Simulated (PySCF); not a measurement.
Species: C₅H₁₀BrF.
Numbering: `[CH3:1][C:2]([CH3:3])([CH3:4])[C@H:5]([F:6])[Br:7]` (hydrogens: H8, H9, H10 on C1; H11, H12, H13 on C3; H14, H15, H16 on C4; H17 on C5)

Cartesian coordinates in Å at the GFN2-xTB level; atoms count from 1:
```
atom  x, y, z in Å
C1    -0.6010    0.1557    1.4370
C2    -0.0447    0.0129    0.0144
C3     0.1358    1.3950   -0.6138
C4    -0.9903   -0.8447   -0.8256
C5     1.3090   -0.6926    0.1359
F6     2.1768    0.0258    0.8891
Br7    2.1821   -0.9909   -1.5981
H8    -0.7398   -0.8197    1.8994
H9    -1.5631    0.6603    1.4028
H10    0.0736    0.7410    2.0577
H11   -0.8145    1.9222   -0.6314
H12    0.8467    1.9842   -0.0376
H13    0.5005    1.3126   -1.6356
H14   -1.0826   -1.8445   -0.4051
H15   -0.6359   -0.9326   -1.8500
H16   -1.9769   -0.3893   -0.8459
H17    1.2176   -1.6833    0.5970
```

The closed-shell SCF was solved with PySCF and density fitting under several settings on one GFN2-xTB geometry (grid level 2 and gas phase unless stated).

```csv
settings,basis functions,SCF cycles,E (Eh),HOMO (eV),LUMO (eV),dipole (D)
"BP86/3-21G, start guess vsap, damping 0.2 at the start, DIIS from the seventh cycle",96,30,-2856.8249,-6.33,-0.55,2.13
"wB97X/def2-SVPD, IEF-PCM chloroform, grid level 1, fitting basis def2-qzvpp-jkfit",244,11,-2870.0160,-10.53,1.73,2.94
```

Question: Estimate the row for these settings: PBE0/pcSseg-1, fitting basis def2-qzvpp-jkfit.

Answer: 
```tsv
settings	basis functions	SCF cycles	E (Eh)	HOMO (eV)	LUMO (eV)	dipole (D)
PBE0/pcSseg-1, fitting basis def2-qzvpp-jkfit	193	10	-2869.6181	-8.05	0.00	2.33
```

Question: Over all rows, what range does the HOMO–LUMO gap span?

Answer: From 5.78 eV (BP86/3-21G, start guess vsap, damping 0.2 at the start, DIIS from the seventh cycle) to 12.26 eV (wB97X/def2-SVPD, IEF-PCM chloroform, grid level 1, fitting basis def2-qzvpp-jkfit). The functional of the narrowest has no exact exchange, that of the widest range-separated exact exchange.

Question: And the dipole moment?

Answer: From 2.13 D (BP86/3-21G, start guess vsap, damping 0.2 at the start, DIIS from the seventh cycle) to 2.94 D (wB97X/def2-SVPD, IEF-PCM chloroform, grid level 1, fitting basis def2-qzvpp-jkfit); the largest is 1.38 times the smallest, and the median is 2.33 D.

Whole jobs, the steps after the SCF included, on one thread of an Intel Xeon Platinum 8488C, shared host:

| settings | work after the SCF | wall time | peak memory |
| --- | --- | --- | --- |
| BP86/3-21G, start guess vsap, damping 0.2 at the start, DIIS from the seventh cycle | shieldings | 26 s | 0.49 GiB |
| wB97X/def2-SVPD, IEF-PCM chloroform, grid level 1, fitting basis def2-qzvpp-jkfit | 6 singlets by full TDDFT, 5 Tamm–Dancoff triplets, polarisability | 53 s | 1.2 GiB |
| PBE0/pcSseg-1, fitting basis def2-qzvpp-jkfit | shieldings | 26 s | 0.78 GiB |

The species at its GFN2-xTB geometry.
